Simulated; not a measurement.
All-electron atom: the francium ion Fr44+ in [Kr] 4d7.

Calculated with a radial shooting solver on a logarithmic mesh with Libxc functionals: scalar-relativistic Kohn-Sham, SCAN, spin-polarised, spherical densities, finite nucleus; open shells are filled with parallel spins first (spin-orbit coupling, left out, can overturn this in heavy ions); meta-GGA in the generalised Kohn-Sham scheme; Fermi nuclear charge, rms radius 5.6951 fm.

Energy parts (eV):
| part | energy |
|---|---|
| total | -625654.89 |
| kinetic | 724813.79 |
| electron-nucleus | -1479976.46 |
| Hartree | 138918.76 |
| exchange-correlation | -9410.98 |

Orbitals (lengths in bohr, moments of r in powers of bohr; <r^-3> diverges for s and p1/2):
| orbital | occ. | eigenvalue (eV) | <r^4> | <1/r> | <r^2> | <r^-3> |
|---|---|---|---|---|---|---|
| 1s up | 1 | -103460.7 | 2.627e-07 | 111.3 | 0.0003057 | - |
| 1s down | 1 | -103460.4 | 2.627e-07 | 111.3 | 0.0003057 | - |
| 2s up | 1 | -20629.01 | 0.00003685 | 26.23 | 0.004595 | - |
| 2s down | 1 | -20626.12 | 0.00003685 | 26.24 | 0.004595 | - |
| 2p up | 3 | -17755.22 | 0.00003192 | 22.51 | 0.004003 | 37610 |
| 2p down | 3 | -17752.23 | 0.00003192 | 22.51 | 0.004003 | 37620 |
| 3s up | 1 | -6600.713 | 0.001257 | 9.800 | 0.02895 | - |
| 3s down | 1 | -6598.667 | 0.001254 | 9.799 | 0.02894 | - |
| 3p up | 3 | -5782.879 | 0.001427 | 8.739 | 0.03031 | 9134 |
| 3p down | 3 | -5780.484 | 0.001423 | 8.740 | 0.03028 | 9136 |
| 3d up | 5 | -5023.638 | 0.001078 | 8.141 | 0.02503 | 1061 |
| 3d down | 5 | -5020.056 | 0.001076 | 8.140 | 0.02502 | 1061 |
| 4s up | 1 | -2910.223 | 0.01979 | 4.596 | 0.1193 | - |
| 4s down | 1 | -2897.830 | 0.01986 | 4.592 | 0.1195 | - |
| 4p up | 3 | -2614.335 | 0.02414 | 4.190 | 0.1309 | 2874 |
| 4p down | 3 | -2602.326 | 0.02425 | 4.185 | 0.1312 | 2866 |
| 4d up | 5 | -2312.573 | 0.02548 | 3.899 | 0.1321 | 326.0 |
| 4d down | 2 | -2300.652 | 0.02561 | 3.897 | 0.1324 | 325.8 |

The highest occupied level is 4d down at -2300.7 eV. The density falls to 0.001 e/bohr^3 at r = 0.94 bohr. The spin density at the nucleus is 13.73 e/bohr^3 (1s -12.18, 2s -19.34, 3s 11.50, 4s 33.76).

Empty levels of this run are not shown, since the potential may be unsettled where no density lies.

Timing: the run behind this needed 0.19 s of wall time on one thread (processor not recorded).
